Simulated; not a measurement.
H$_{5}$B$_{3}$N$_{3}$, charge +1, singlet, geometry from GFN2-xTB (a state made from the parent by changing its charge), with bond 10-5 at 1.4 times its length; CASSCF(4,5)/6-31G run with an electronic-structure code.

Input for the program:
Input:
```yaml
crystal:
  periodic: [false, false, false]
  atoms:
    - {symbol: B, position_ang: [-0.41023701, 1.19426568, -0.10149957]}
    - {symbol: N, position_ang: [-1.44459848, 0.37702435, 0.10344525]}
    - {symbol: B, position_ang: [-0.97117484, -1.01227288, 0.22191269]}
    - {symbol: N, position_ang: [0.41833618, -1.21784367, 0.10350344]}
    - {symbol: B, position_ang: [1.39705654, -0.22753701, -0.11654235]}
    - {symbol: N, position_ang: [0.91679554, 1.15949459, -0.23403262]}
    - {symbol: H, position_ang: [-2.43314130, 0.56327865, 0.18286967]}
    - {symbol: H, position_ang: [-1.74987668, -1.85479490, 0.40356121]}
    - {symbol: H, position_ang: [0.74637276, -2.17281071, 0.18466524]}
    - {symbol: H, position_ang: [2.99196297, -0.51733819, -0.24597306]}
    - {symbol: H, position_ang: [1.58841365, 1.89585892, -0.39186958]}
basis:
  gaussian:
    orbitals: 6-31G
hamiltonian:
  xc: hf
total_charge: 1
magnetization: {spin_polarized: false}
correlation: {active_space: {window: {electrons: 4, orbitals: 5}}}
```

Question: Predict the main parts of the log of this run.

Answer: 
```
Functional definition: HF
934 factors; integrals over basis functions are off by at most 2.4e-4 eV
mean field evaluation 1: about -6527.7754 eV, gradient 5.4e1 eV
mean field evaluation 2: about -6527.7773 eV, gradient 5.4e1 eV
mean field evaluation 4: about -6534.2981 eV, gradient 3.3e0 eV
mean field evaluation 8: about -6534.3458 eV, gradient 3.6e-4 eV
mean field -6534.34583654 eV, -240.1327803542 hartree, gradient 1.6e-6 eV, S^2 0.000000; 0 other end points of the search recorded, 0 dependent functions left out
reference -6534.34583654 eV, -240.1327803542 hartree; 20, 20 occupied and 44, 44 virtual orbitals, 934 factors
state -6535.58471966 eV, -240.1783084690 hartree
2 active orbitals were swapped for others, from the solution at -6535.44703489 eV, -240.1732486472 hartree to that at -6535.46201904 eV, -240.1737993046 hartree; typed "places" are swapped only where nearly empty or full, and so, without "given_window_search", are "orbital_numbers", "shells" and a window whose orbitals a file names under [Active]
2 active orbitals were swapped for others, from the solution at -6535.46201904 eV, -240.1737993046 hartree to that at -6535.58471966 eV, -240.1783084690 hartree; typed "places" are swapped only where nearly empty or full, and so, without "given_window_search", are "orbital_numbers", "shells" and a window whose orbitals a file names under [Active]
1 active orbitals were swapped for others, from the solution at -6535.56762542 eV, -240.1776802672 hartree to that at -6535.58471966 eV, -240.1783084690 hartree; typed "places" are swapped only where nearly empty or full, and so, without "given_window_search", are "orbital_numbers", "shells" and a window whose orbitals a file names under [Active]
Total energy: -6535.58471966 eV, -240.1783084690 hartree
```
